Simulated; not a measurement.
The lanthanum ion La+, 56 electrons, occupied as [Xe] 5d2.

Method: Dirac Kohn-Sham, PBE, spin-unpolarised, spherical densities, point nucleus; open shells fill j = l - 1/2 first; computed with a radial shooting solver on a logarithmic mesh with Libxc functionals.

Energy parts (eV):
part                      energy
total                 -231223.14
kinetic                247464.53
electron-nucleus      -562358.55
Hartree                 89218.13
exchange-correlation    -5547.25

Orbitals (lengths in bohr, moments of r in powers of bohr; <r^-3> diverges for s and p1/2):
orbital,occ.,eigenvalue (eV),<r>,<r^2>,<r^4>,<r^-3>
1s1/2,2,-38723.44,0.02507,0.0008536,1.918e-06,-
2s1/2,2,-6164.811,0.1070,0.01356,0.0003177,-
2p1/2,2,-5813.968,0.08991,0.009960,0.0002005,-
2p3/2,4,-5400.830,0.09601,0.01123,0.0002480,6682
3s1/2,2,-1321.414,0.2848,0.09283,0.01308,-
3p1/2,2,-1173.569,0.2747,0.08769,0.01223,-
3p3/2,4,-1093.050,0.2867,0.09532,0.01438,1336
3d3/2,4,-834.2210,0.2577,0.07846,0.01114,218.0
3d5/2,6,-816.9965,0.2615,0.08063,0.01171,198.9
4s1/2,2,-269.7368,0.6542,0.4829,0.3392,-
4p1/2,2,-215.3433,0.6746,0.5176,0.4008,-
4p3/2,4,-198.2160,0.7015,0.5594,0.4683,285.2
4d3/2,4,-109.0737,0.7620,0.6735,0.7396,38.39
4d5/2,6,-106.0999,0.7716,0.6905,0.7776,34.73
5s1/2,2,-42.5611,1.564,2.749,11.13,-
5p1/2,2,-27.9304,1.761,3.513,18.95,-
5p3/2,4,-25.4688,1.843,3.847,22.79,40.61
5d3/2,2,-7.2217,2.873,9.771,176.3,2.526
5d5/2,0,-7.0306,2.926,10.14,189.9,2.246

The highest occupied level is 5d3/2 at -7.222 eV. The density falls to 0.001 e/bohr^3 at r = 4.40 bohr. Summed over all electrons, <r^2> = 60.17 bohr^2, which gives a Langevin (diamagnetic) susceptibility term of -47.7 x 10^-6 cm^3/mol. For comparison, the ionisation energy in NIST's Atomic Spectra Database is 11.185 eV (measured). In exact Kohn-Sham theory the highest level is minus the ionisation energy, but local and semilocal functionals leave it too shallow, through self-interaction and a potential that decays too fast; potentials with the right tail come closer.

Beside tabulated values, note that spin-unpolarised runs miss the spin-polarisation part of the exchange energy of open shells.

The calculation behind this needed 0.11 s of wall time on one thread (processor not recorded).
